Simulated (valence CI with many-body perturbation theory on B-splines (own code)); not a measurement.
**E1 line list for Ra XXIV**

Calculated by relativistic CI+MBPT: five valence electrons over a frozen Dirac-Fock core [Kr] 4d10 4f14, a basis of 11 s, 11 p, 10 d, 8 f, 5 g, 2 h functions for each j, with the one-electron correlation potential Σ1, the two-electron term Σ2, the three-electron term Σ3, Breit, model QED; selected CI, second order for the rest, scaled by the run's own slope (own B-spline code, finite nucleus).

No measured spectrum was set against this ion. As an estimate, levels hold to about 250 cm⁻¹ or 0.2 % of their energy and the worst to 1 %, as in measured heavy ions of charge 2 to 7; those with d or f electrons hold less well. The list stops below the first excitations out of the core.

Lines 1 to 12 of 12 in falling wavelength, among levels below 885650 cm⁻¹, chosen from the strongest by gf and those to the six lowest levels. Wavelengths and rates use the calculated energies, so an error of 2000 cm⁻¹ moves a line at 1656 Å by 3.3 % and its rate by three times that or more. Electric multipoles are in the length gauge, E1 and E2 with the static RPA response of the core. Weak lines are less certain than strong ones. Lines between different terms over intervals too small for the method are left out, as are lines whose strength nearly cancels. The highest levels of a list are the least certain.

Levels are named by their leading jj configuration (3d3/2^4 stands for four electrons in 3d with j = 3/2), which in mixed levels can hold well under half, so a name can repeat and another be missing.

| λ vac (Å) | Upper | Lower | A (s⁻¹) | S (a.u.) |
| --- | --- | --- | --- | --- |
| 1656 | (5s 5p1/2^2 5p3/2^2) J=5/2 | (5s^2 5p3/2^3) J=3/2 | 1.66e+04 | 2.23e-04 |
| 1402 | (5s^2 5p3/2^3) J=3/2 | (5s^2 5p1/2^2 5d3/2) J=3/2 | 1.39e+04 | 7.54e-05 |
| 328.3 | (5s^2 5p1/2^2 5d3/2) J=3/2 | (5s^2 5p1/2 5p3/2^2) J=1/2 | 2.08e+06 | 1.45e-04 |
| 298.2 | (5s^2 5p1/2^2 5d3/2) J=3/2 | (5s^2 5p1/2 5p3/2^2) J=5/2 | 1.24e+08 | 6.51e-03 |
| 278.1 | (5s^2 5p1/2^2 5d3/2) J=3/2 | (5s^2 5p1/2 5p3/2^2) J=3/2 | 1.28e+07 | 5.42e-04 |
| 243.5 | (5s^2 5p1/2^2 5d5/2) J=5/2 | (5s^2 5p1/2 5p3/2^2) J=5/2 | 1.55e+09 | 6.61e-02 |
| 230.0 | (5s^2 5p1/2^2 5d5/2) J=5/2 | (5s^2 5p1/2 5p3/2^2) J=3/2 | 2.24e+09 | 8.07e-02 |
| 214.1 | (5s 5p1/2^2 5p3/2^2) J=5/2 | (5s^2 5p1/2 5p3/2^2) J=5/2 | 2.98e+09 | 8.66e-02 |
| 203.5 | (5s 5p1/2^2 5p3/2^2) J=5/2 | (5s^2 5p1/2 5p3/2^2) J=3/2 | 4.63e+09 | 1.15e-01 |
| 136.8 | (5s^2 5p1/2^2 5d3/2) J=3/2 | (5s^2 5p1/2^2 5p3/2) J=3/2 | 7.92e+09 | 4.01e-02 |
| 124.1 | (5s^2 5p1/2^2 5d5/2) J=5/2 | (5s^2 5p1/2^2 5p3/2) J=3/2 | 2.50e+10 | 1.41e-01 |
| 115.9 | (5s 5p1/2^2 5p3/2^2) J=5/2 | (5s^2 5p1/2^2 5p3/2) J=3/2 | 1.82e+11 | 8.41e-01 |

Time and hardware: the run behind this took 1.9 min of wall time on one thread of Arm Neoverse V2. The host was shared with other jobs, which can slow a run.
